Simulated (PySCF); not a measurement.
A series of substituents X on one scaffold: SiF3-X. Isolated molecules, 0 K electronic values unless said otherwise. Strings in code marks are SMILES.

The four lowest singlet excitations (Tamm–Dancoff). These are PBE-D3(BJ)/def2-TZVP (PySCF) values and carry that method's errors. Excitations are Tamm–Dancoff values on a coarser integration grid. The basis has no diffuse functions, so Rydberg states are missing or too high.

```tsv
state	energy (eV)	wavelength (nm)	oscillator strength
S1	8.11	153	0.027
S2	8.95	138	0.038
S3	9.24	134	0.000
S4	9.67	128	0.000
```

Question: Name which member gives these states.
A. `N[Si](F)(F)F`
B. `F[Si](F)(F)S`
C. `O[Si](F)(F)F`
D. `C[Si](F)(F)F`

Answer: C, `O[Si](F)(F)F`
